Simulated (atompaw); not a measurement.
# francium PAW (atompaw): all-electron and pseudo phase curves

- Element: Fr
- Generator: atompaw 4.2.0.5
- Type: PAW
- Functional: LDA (PW92)
- Relativity: scalar-relativistic
- Frozen core: [Xe] 4f14 5d10
- Valence charge: 9
- Reference configuration: 6s2 6p6 6d0 7s1 7p0
- Partial waves: 6s (bound): rc 2.85 bohr; 7s (bound): rc 3.00 bohr; 6p (bound): rc 2.45 bohr; 7p (bound, empty): rc 3.00 bohr; 6d (bound, empty): rc 3.00 bohr; 6d channel at 0.8 Ry: rc 3.00 bohr
- Local potential: bessel scheme, radius 2.60 bohr
- Core correction: smooth core density matched at 2.15 bohr
- Augmentation charge: besselshape compensation charge, radius 2.40 bohr; PAW radius 3.00 bohr; waves and projectors: custom polynom vanderbiltortho

The phase is arctan(r·u′/u) with u = r·R(r), unwrapped; energies in Ry, scanned from -4 to 5 Ry. A pole is an energy at which the radial function vanishes at the test radius. The pseudo phase is shifted by a multiple of π to meet the all-electron one at the reference energy, and phase errors are pseudo minus all-electron; the curves can meet again beyond the range given. Levels narrower than the energy grid can be missing from the lists of poles.

```json
{"channel": "s", "radius (bohr)": "3.00", "reference energy (Ry)": "-0.17", "poles, all-electron": "-1.90, 3.95", "poles, pseudo": "-1.90, 3.48", "unbroken range about the reference energy with phases within 0.05 rad": "below 3.9", "phase error 1 Ry above the reference energy (rad)": "-0.016"}
{"channel": "p", "radius (bohr)": "3.00", "reference energy (Ry)": "-0.05", "poles, all-electron": "-0.31", "poles, pseudo": "-0.31", "unbroken range about the reference energy with phases within 0.05 rad": "the whole range", "phase error 1 Ry above the reference energy (rad)": "-0.000"}
{"channel": "d", "radius (bohr)": "3.00", "reference energy (Ry)": "-0.02", "poles, all-electron": "1.87", "poles, pseudo": "1.87", "unbroken range about the reference energy with phases within 0.05 rad": "below 3.8", "phase error 1 Ry above the reference energy (rad)": "-0.000"}
```

Phases in the d channel:

```tsv
E (Ry)	all-electron	pseudo
-4.00	1.406	1.399
-3.76	1.396	1.393
-3.52	1.389	1.386
-3.28	1.381	1.379
-3.04	1.372	1.371
-2.80	1.363	1.362
-2.56	1.352	1.351
-2.32	1.339	1.339
-2.08	1.325	1.324
-1.84	1.307	1.306
-1.60	1.285	1.284
-1.36	1.257	1.256
-1.12	1.220	1.219
-0.88	1.168	1.168
-0.64	1.092	1.092
-0.40	0.966	0.966
-0.16	0.731	0.731
0.08	0.242	0.242
0.32	-0.500	-0.500
0.56	-1.001	-1.001
0.80	-1.243	-1.243
1.04	-1.373	-1.373
1.28	-1.454	-1.454
1.52	-1.511	-1.511
1.76	-1.554	-1.554
2.00	-1.589	-1.590
2.24	-1.620	-1.622
2.48	-1.650	-1.652
2.72	-1.679	-1.683
2.96	-1.710	-1.716
3.20	-1.745	-1.756
3.44	-1.788	-1.807
3.68	-1.843	-1.879
3.92	-1.922	-1.995
4.16	-2.047	-2.220
4.40	-2.275	-2.743
4.64	-2.741	-3.619
4.88	-3.473	-4.135
```

Timing: the atompaw run behind this took 55 s of wall time on one thread (processor not recorded).
